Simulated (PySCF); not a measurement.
**Lu(OCH3)3: from a saddle point downhill**

PySCF 2.14.0, RKS B3LYP, Lu lcecp-1-SVP with ECP60, O def2-SVP, C def2-SVP, H def2-SVP; non-relativistic Hamiltonian with scalar-relativistic core potentials where named; density fitting; no spin-orbit coupling. Relaxed within the symmetry of its start, the geometry (C3h) is

```xyz
16

Lu    0.0000    0.0000    0.0000
O     2.0144    0.0034    0.0000
C     3.4016   -0.0010    0.0000
H     3.8146    0.5148   -0.8900
H     3.8146    0.5148    0.8900
H     3.8139   -1.0302    0.0000
O    -1.0101    1.7429    0.0000
C    -1.6999    2.9464    0.0000
H    -2.3532    3.0462   -0.8900
H    -2.3532    3.0462    0.8900
H    -1.0147    3.8180    0.0000
O    -1.0043   -1.7462    0.0000
C    -1.7017   -2.9453    0.0000
H    -1.4615   -3.5610   -0.8900
H    -1.4615   -3.5610    0.8900
H    -2.7992   -2.7878    0.0000
```

and its lowest harmonic modes are -54, -54, -54, 28, 50, 50 cm⁻¹ (negative: unstable). It was moved along the lowest mode and relaxed again, within the group C3 that the move left.

Q: Where does it end, and how much lower?

A: In C3, 0.000 eV lower, after 3 steps:
```xyz
16

Lu    0.0000    0.0000   -0.0099
O     2.0144    0.0044   -0.0015
C     3.4015   -0.0005    0.0096
H     3.8211    0.2990   -0.9718
H     3.8106    0.7038    0.7617
H     3.8114   -1.0035    0.2446
O    -1.0110    1.7423   -0.0015
C    -1.7003    2.9461    0.0096
H    -2.1694    3.1597   -0.9718
H    -2.5148    2.9482    0.7617
H    -1.0366    3.8025    0.2446
O    -1.0034   -1.7467   -0.0015
C    -1.7012   -2.9455    0.0096
H    -1.6516   -3.4586   -0.9718
H    -1.2958   -3.6519    0.7617
H    -2.7748   -2.7990    0.2446
```

Q: How do the contacts change?

A: 
| contact | saddle (Å) | end (Å) |
| --- | --- | --- |
| Lu1–O2 (OCH3) | 2.014 | 2.014 |
| Lu1–O7 (OCH3) | 2.014 | 2.014 |
| Lu1–O12 (OCH3) | 2.014 | 2.014 |


Q: Is the end a minimum?

A: Probably not: 3 of the modes stay unstable (below −25 cm⁻¹), though so soft as to be near the noise; lowest modes -34, -34, -34, 28, 52, 52 cm⁻¹.

An lcecp potential fixes the number of 4f electrons, so in runs with it no electron can move into or out of that shell.

State: singlet in the valence, with the 4f electrons in the core potential.

Run times: 4 timed runs behind this (inputs of 16 atoms) took 26 s to 3.8 min of wall time each, on 4 threads of Arm Neoverse V2. The hosts were shared, so the times are rough.
